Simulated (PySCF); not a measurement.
Molecule: `InChI=1S/C6H4F3N/c7-5(3-10)4-1-6(8,9)2-4/h1-2H2`.

Cartesian coordinates in Å; atom numbers follow the order of the lines, from 1:
```xyz
14

N     3.360   -1.283   -0.979
C     2.630   -0.677   -0.338
C     1.708    0.064    0.442
F     2.235    0.763    1.468
C     0.400    0.090    0.200
C    -0.760    0.780    0.860
C    -1.673    0.126   -0.189
F    -2.337    0.989   -0.991
F    -2.612   -0.711    0.309
C    -0.463   -0.567   -0.840
H    -0.741    1.868    0.816
H    -0.966    0.468    1.884
H    -0.503   -1.654   -0.797
H    -0.276   -0.257   -1.867
```

Frames of a GFN2-xTB Langevin trajectory at 400 K; GIAO PBE0/pcSseg-1 shieldings in PySCF, gas phase, non-relativistic; equivalent atoms averaged within each frame.

Referencing at the same level of theory: $^{15}$N (σ = 267.73 ppm) against NH3; $^{13}$C (σ = 186.93 ppm) and $^{1}$H (σ = 31.72 ppm) against TMS; $^{19}$F (σ = 170.95 ppm) against CFCl3. The references are static minima.

Question: How do the shifts (ppm) fluctuate along the trajectory?

Answer: 
```csv
time (fs),N1,C5,C3,C7,C2,C10,C6,F8/F9,F4,H13/H14
optimised geometry,333.6,137.3,140.0,123.3,116.0,45.7,46.7,-109.0,-128.4,3.68
250,343.8,160.1,147.9,129.0,113.9,60.8,51.1,-97.9,-108.0,4.15
425,345.4,138.1,145.5,130.0,116.5,42.9,46.1,-88.8,-117.8,3.79
625,345.3,146.4,142.5,117.4,118.5,45.9,54.2,-120.5,-122.4,4.22
800,352.8,149.3,145.5,136.4,121.4,61.6,54.8,-85.3,-104.7,4.51
1000,359.2,148.9,143.6,131.4,117.5,47.4,59.9,-91.6,-124.2,4.68
mean of frames,349.3,148.5,145.0,128.9,117.6,51.7,53.2,-96.8,-115.4,4.27
standard deviation,6.5,7.9,2.1,7.0,2.7,8.8,5.1,14.0,8.7,0.34
```

5 frames give an uncertainty of the mean of about the standard deviation over 2.2 at best, since frames this close in time may not be independent; classical motion lacks zero-point vibration, and the reference would need the same averaging.

Cost: 6 timed runs behind this (PBE0/pcSseg-1 NMR shielding; inputs of 14 atoms) needed 27 to 38 s of wall time each (median 28 s), on one thread of Intel Xeon Platinum 8488C. The hosts were shared with other jobs, which can slow a run.
